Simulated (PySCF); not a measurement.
methyl (Z)-2,3-difluoroprop-2-enoate (C4H4F2O2), SMILES O=C(/C(F)=C/F)OC. Heavy atoms are numbered as in [CH3:1][O:2][C:3](=[O:4])/[C:5]([F:6])=[CH:7]/[F:8]. Hydrogens are named by the atom that carries them.

Geometry: B3LYP-D3(BJ)/def2-SVP. One conformer was computed; it need not be the lowest.

Method: PySCF with PBE/def2-TZVP.

Atomic charges (e), one atom of each kind:

```
atom      meta-Löwdin    IAO
--------  -----------  -----
C1 (CH3)        -0.15  -0.23
O2              -0.29  -0.30
C3               0.45   0.46
O4              -0.44    ___
C5               0.17    ___
F6              -0.22    ___
C7 (CH)          0.14   0.12
F8              -0.21    ___
H on C1          0.13   0.16
H on C7          0.16    ___
```

### Question
Fill in the missing entries. (An estimate is asked for; the answer gives what the named calculation found.)

### Answer

- O4, IAO: -0.45
- C5, IAO: 0.18
- F6, IAO: -0.23
- F8, IAO: -0.22
- H on C7, IAO: 0.19

### Question
Give the Mayer and Wiberg (Löwdin basis) orders of the bonds. (The exact figures need the calculation; the answer reports its results.)

### Answer

```tsv
bond	Mayer	Wiberg
C1–O2	0.92	1.40
O2–C3	1.23	1.70
C3–O4	1.98	2.60
C3–C5	0.99	1.15
C5–F6	1.13	1.76
C5–C7	1.71	1.89
C7–F8	1.13	1.83
```
